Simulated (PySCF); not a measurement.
SiBr₂, SMILES Br[Si]Br (connectivity only; charge and spin as stated), neutral, multiplicity 1. Heavy atoms are numbered as in [Si:1]([Br:2])[Br:3].

The structure is a stationary point at B3LYP-D3(BJ)/def2-TZVP. The isomer is the one that the SMILES or the coordinates give; other isomers of the formula were not compared.

The numbers are results of PBE0/def2-TZVPD (PySCF), not measurements.

Mulliken values depend strongly on the basis, most of all with diffuse functions as here. ESP charges are fitted to the potential on shells at 1.4 to 2.0 van der Waals radii. Atomic charges (e), one atom of each kind:

```tsv
atom	Mulliken	IAO	ESP fit	meta-Löwdin
Si1	0.34	0.43	0.16	0.43
Br2	-0.17	-0.22	-0.08	-0.22
```
